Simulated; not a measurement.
Input:

Input:
```yaml
crystal:
  periodic: [false, false, false]
  atoms:
    - {symbol: Ga, position_ang: [0.84161737, 0.39348325, 0.27558982]}
    - {symbol: I, position_ang: [-0.57027994, 1.57854338, -1.50881812]}
    - {symbol: I, position_ang: [0.07801318, -1.80869395, 1.34762407]}
basis:
  gaussian:
    orbitals: def2-TZVPD
hamiltonian:
  xc: {name: PBE0}
total_charge: -1
magnetization: {spin_polarized: true, initial_magnetization: 2}
```

### Question
Predict the final energy of this GaI₂⁻ anion in its triplet state, at the fixed geometry given.

### Answer
-2520.16388 Eh (PBE0/def2-TZVPD). This is the unrestricted triplet (⟨S²⟩ = 2.004), an excited state: the anion's ground state is a closed-shell singlet. The basis has 172 functions, with the def2 effective core potential on iodine.
